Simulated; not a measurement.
Results of a calculation; reference values are marked as such.
Species: the lawrencium ion Lr44+. Configuration: [Kr] 4d10 4f13.

Level of theory: scalar-relativistic Kohn-Sham, BLYP, spin-polarised, spherical densities, finite nucleus; open shells are filled with parallel spins first (spin-orbit coupling, left out, can overturn this in heavy ions); Fermi nuclear charge, rms radius 5.95 fm (estimated from 0.836 A^(1/3) + 0.57 fm) (a radial shooting solver on a logarithmic mesh with Libxc functionals).

Energy parts (hartree):
| part | energy |
|---|---|
| total | -36405.1093 |
| kinetic | 45478.7996 |
| electron-nucleus | -90679.8345 |
| Hartree | 9310.4891 |
| exchange-correlation | -514.5635 |

Orbitals (lengths in bohr, moments of r in powers of bohr; <r^-3> diverges for s and p1/2; r(90%) holds 90 % of the orbital's charge):
| orbital | occ. | eigenvalue (hartree) | r(90%) | <r^-3> |
|---|---|---|---|---|
| 1s up | 1 | -5713.771 | 0.0215 | - |
| 1s down | 1 | -5713.772 | 0.0215 | - |
| 2s up | 1 | -1168.023 | 0.0753 | - |
| 2s down | 1 | -1168.021 | 0.0753 | - |
| 2p up | 3 | -938.2236 | 0.0760 | 78220 |
| 2p down | 3 | -938.2213 | 0.0760 | 78230 |
| 3s up | 1 | -349.7061 | 0.182 | - |
| 3s down | 1 | -349.6511 | 0.182 | - |
| 3p up | 3 | -287.3458 | 0.196 | 19980 |
| 3p down | 3 | -287.2844 | 0.196 | 19990 |
| 3d up | 5 | -242.7577 | 0.185 | 1974 |
| 3d down | 5 | -242.7093 | 0.185 | 1975 |
| 4s up | 1 | -136.2616 | 0.373 | - |
| 4s down | 1 | -136.1786 | 0.373 | - |
| 4p up | 3 | -115.5078 | 0.409 | 5837 |
| 4p down | 3 | -115.4326 | 0.409 | 5833 |
| 4d up | 5 | -98.25679 | 0.426 | 547.9 |
| 4d down | 5 | -98.18253 | 0.426 | 547.4 |
| 4f up | 7 | -81.63296 | 0.413 | 131.3 |
| 4f down | 6 | -81.54589 | 0.414 | 131.2 |

The highest occupied level is 4f down at -2219.0 eV. The density falls to 0.001 e/bohr^3 at r = 0.91 bohr. Spin moment in Bohr magnetons: 1. Summed over all electrons, <r^2> = 3.136 bohr^2, which gives a Langevin (diamagnetic) susceptibility term of -2.48 x 10^-6 cm^3/mol. For comparison, the ionisation energy in NIST's Atomic Spectra Database is 2100 eV (theoretical). In exact Kohn-Sham theory the highest level is minus the ionisation energy, but local and semilocal functionals leave it too shallow, through self-interaction and a potential that decays too fast; potentials with the right tail come closer.

The run behind this took 0.2 s of wall time on one thread (processor not recorded).
